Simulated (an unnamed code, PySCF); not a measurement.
Energy difference 2 R1 → P1, each structure at its B3LYP-D3(BJ)/def2-SVP stationary point, reached from a drawn start (curvature not checked).
R1, AlI3 (SMILES [I][Al]([I])[I]) (charge 0, multiplicity 1, Z-matrix in Å and degrees):
```
Al
I 1 2.4664
I 1 2.4664 2 120.00
I 1 2.4664 2 120.00 3 179.99
```
P1: Al2I6 (SMILES [I][Al-]1([I])[I+][Al-]([I])([I])[I+]1), charge 0, multiplicity 1.

P less R. No zero-point or thermal terms; no spin–orbit coupling.

Cores are frozen in the correlated methods. In cc and def2 sets filled d and f shells under p-block atoms count as core. CBS: X⁻³ extrapolation of the correlation energy, Hartree–Fock from the larger set.

Codes used: unnamed code (Gaussian orbitals); PySCF for the D3/D4 terms. Each number belongs to the level named beside it. Elements past Kr take the def2 small-core potentials, without spin–orbit coupling.

Q: Give the reaction energy at the level BLYP-D3(BJ)/def2-TZVPP.

A: -25.6 kcal/mol

Q: What reaction energy does MP2/def2-TZVPP give?

A: -26.3 kcal/mol

Q: Give the reaction energy at the level MP2/CBS(def2-TZVPP, def2-QZVPP) + ΔCCSD(T)/def2-SVP.

A: -26.1 kcal/mol

The unnamed code is a program for electronic structure.
